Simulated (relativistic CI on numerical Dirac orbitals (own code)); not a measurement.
Hs90+: q coefficients and field-shift factors

Calculated at this level of theory: Dirac-Coulomb-Breit CI, KLI orbitals optimised for each configuration, derivatives by finite differences, unscaled Slater integrals, QED left out (own radial code, finite nucleus).

Configurations in the expansion (outside the closed core [Ne]): 3s2.3p6, 3s2.3p5.3d, 3s2.3p4.3d2, 3s.3p6.3d, 3p6.3d2, 3s.3p5.3d2, 3s2.3p4.3d.4s, 3s2.3p5.4s. Levels of other configurations are missing.

With x = (α/α₀)² − 1 an excitation energy changes as ω = ω₀ + qx; K = 2q/ω₀ is the relative enhancement. Terms are leading LS components, so labels can repeat. The field-shift factor is F = δν/δ⟨r²⟩ for the transition from the lowest level.

Lowest level 3s2.3p6 1S_0.

```csv
Level,ω₀ (cm⁻¹),q (cm⁻¹),K,F (GHz/fm²)
3s2.3p5.3d 3P°_0,3269658,386900,0.237,510
3s2.3p5.3d 3P°_1,3435986,390600,0.227,526
3s2.3p5.3d 3F°_3,3447206,351400,0.204,535
3s2.3p5.3d 3D°_2,3511933,376000,0.214,528
3s2.3p4.3d2 5D_0,6661771,810400,0.243,1140
3s2.3p4.3d2 5D_1,6788146,813000,0.24,1130
3s2.3p4.3d2 3F_3,6791553,778600,0.229,1150
3s2.3p4.3d2 3F_2,6838467,803800,0.235,1130
3s2.3p4.3d2 3G_4,6843803,754700,0.221,1150
3s2.3p5.3d 3F°_4,6960067,4.133e+06,1.19,1310
3s2.3p4.3d2 3F_2,7025748,819200,0.233,1120
3s2.3p5.3d 1D°_2,7036811,4.161e+06,1.18,1270
3s2.3p5.3d 3D°_3,7178483,4.164e+06,1.16,1280
```

At this charge energies of transitions that change n are usually good to better than 1 %, and those within a shell (Δn = 0) to a few per cent.
